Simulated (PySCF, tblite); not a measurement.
Isomers of C6H11OP, one GFN2-xTB conformer each. Single-point energies are computed at PBE0/pcSseg-1 (PySCF, gas phase, no added dispersion term), electronic only.

Question: Rank them by PBE0/pcSseg-1 energy, lowest first (kJ/mol).
A. `[CH2:1]=[CH:2][P@:3]([CH3:4])(=[O:5])[C:6](=[CH2:7])[CH3:8]` with C1–C2–P3–C4 125°, C2–P3–C6–C7 -58°
B. `[CH2:1]=[CH:2][P@@:3]1(=[O:4])[CH2:5][CH2:6][C@H:7]1[CH3:8]` with C1–C2–P3–O4 4°, C2–P3–C5–C6 90°, P3–C5–C6–C7 18°, C5–C6–C7–C8 -144°, C2–P3–C7–C6 -89°
C. `[CH3:1][P:2]1[CH2:3][CH2:4][C:5](=[O:6])[CH2:7][CH2:8]1` with C1–P2–C3–C4 -161°, P2–C3–C4–C5 65°, C3–C4–C5–O6 119°, C4–C5–C7–C8 61°
D. `[CH3:1][C@@H:2]1[CH2:3][P@@:4]1(=[O:5])[CH:6]1[CH2:7][CH2:8]1` with C3–P4–C6–C7 21°

Answer: C (0.0), B (64.5), A (82.7), D (144.2).

As drawn, the lowest has a C=O bond, which the highest lacks; the highest has a three-membered ring and a P=O bond, which the lowest lacks. GFN2-xTB itself gives, in the same order: 26.6, 0.0, 47.2, 68.4. GFN2-xTB puts C=C[P@@]1(=O)CC[C@H]1C lowest instead; measured from each level's own lowest isomer, the values differ by up to 75.8 kJ/mol (C[C@@H]1C[P@@]1(=O)C1CC1: 68.4 against 144.2).

Q: Which frontier levels, dipoles and rotational constants go with these structures?

A: 
```
                  SMILES  HOMO (eV, PBE0/pcSseg-1)  LUMO (eV)  dipole (D)     A, B, C (MHz)
           CP1CCC(=O)CC1                     -6.91      -0.48        2.54  3349, 1211, 1030
  C=C[P@@]1(=O)CC[C@H]1C                     -7.41      -0.75        3.79  2344, 1464, 1263
    C=C[P@](C)(=O)C(=C)C                     -7.55      -0.73        3.45  2176, 1329, 1313
C[C@@H]1C[P@@]1(=O)C1CC1                     -6.81       0.96        4.20  3140, 1260, 1070
```

Q: What happens when harmonic zero-point energies from GFN2-xTB frequencies are added?

A: 
| SMILES | ZPE (kJ/mol) | electronic (kJ/mol) | with ZPE (kJ/mol) |
| --- | --- | --- | --- |
| CP1CCC(=O)CC1 | 411.7 | 0.0 | 0.0 |
| C=C[P@@]1(=O)CC[C@H]1C | 409.0 | 64.5 | 61.7 |
| C=C[P@](C)(=O)C(=C)C | 398.1 | 82.7 | 69.1 |
| C[C@@H]1C[P@@]1(=O)C1CC1 | 410.3 | 144.2 | 142.8 |

The zero-point energies span 13.6 kJ/mol. The order is unchanged.

Q: As an exercise, what shares would exp(−E/RT) give at 2000 K from these electronic energies alone (no entropy, no degeneracies)?

A: RT = 16.629 kJ/mol: CP1CCC(=O)CC1 97.3 %, C=C[P@@]1(=O)CC[C@H]1C 2.0 %, C=C[P@](C)(=O)C(=C)C 0.7 %, C[C@@H]1C[P@@]1(=O)C1CC1 under 0.1 %.

Wall times with 19 atoms in the input, where recorded: PBE0/pcSseg-1 NMR shielding in PySCF (4 runs), 42 to 95 s each. They ran on one thread of Arm Neoverse N1 or Arm Neoverse V1 (where recorded). Each time covers all that its run computed. Some hosts were shared with other jobs, which can slow a run.
